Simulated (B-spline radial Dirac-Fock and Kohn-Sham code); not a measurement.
**The Hf-like isoelectronic sequence (72 electrons), Z = 72 to 86**

Model: Dirac-Fock (average of configuration) total-energy differences with a finite nucleus, the Breit interaction including its frequency dependence, and self-energy and vacuum-polarisation corrections. Program: a radial atomic solver. Binding energies in eV, tabulated ground configurations. Correlation and solid-state effects are left out.

```csv
ion,configuration,3d5/2,4d3/2,4f5/2,4f7/2,outermost level,NIST ionisation energy
Hf,[Xe] 4f14 5d2 6s2,1668.4,232.4,22.32,20.66,5.44 (5d),6.82507
Ta⁺,[Xe] 4f14 5d3 6s1,?,?,?,?,?,?
W²⁺,[Xe] 4f14 5d4,1834.1,285.3,58.29,56.15,23.97 (5d),26 ± 0.4
Re³⁺,[Xe] 4f14 5d4,1925.9,318.8,83.21,80.82,38.02 (5d),39.1 ± 1.7
Os⁴⁺,[Xe] 4f14 5d4,2021.5,354.9,110.7,108.0,53.84 (5d),55 ± 1.9
Ir⁵⁺,[Xe] 4f14 5d4,2120.8,393.5,140.5,137.5,71.26 (5d),72 ± 2
Pt⁶⁺,[Xe] 4f14 5d4,2223.6,434.3,172.6,169.3,90.16 (5d),91 ± 2
Au⁷⁺,[Xe] 4f14 5d4,2329.8,477.4,206.7,203.1,110.5 (5d),112 ± 2.1
Hg⁸⁺,[Xe] 4f14 5d4,2439.3,522.6,243.0,238.9,132.2 (5d),134 ± 2.2
Tl⁹⁺,[Xe] 4f14 5d4,2552.2,569.8,281.2,276.8,155.2 (5d),158 ± 2.2
Pb¹⁰⁺,[Xe] 4f14 5d4,2668.3,619.1,321.4,316.5,179.5 (5d),182 ± 2.4
Bi¹¹⁺,[Xe] 4f14 5d4,2787.6,670.5,363.6,358.2,205.1 (5d),208 ± 2.5
Po¹²⁺,[Xe] 4f14 5d4,2910.1,723.8,407.6,401.8,232.0 (5d),235 ± 3
At¹³⁺,[Xe] 4f14 5d4,3035.8,779.0,453.6,447.2,260.1 (5d),263 ± 3
Rn¹⁴⁺,[Xe] 4f14 5d4,3164.6,836.3,501.4,494.5,289.5 (5d),293 ± 3
```

Question: Fill in the row of Ta⁺.

Answer: 3d5/2 1749.6, 4d3/2 257.7, 4f5/2 39.25, 4f7/2 37.37, outermost 13.49 (6s), NIST 16.2 ± 0.5 eV.

NIST's values are for the lowest levels; a dash marks a value that is missing or belongs to another shell. Their kind here: measured, semi-empirical, theoretical. Where a p, d or f shell is open in either ion the computed value averages over both j values and all terms, while the table refers to the lowest levels; that difference holds spin-orbit splitting (largest in heavy or highly charged ions), term energies where several electrons share open shells, and correlation, and it can reach 10 % or more.
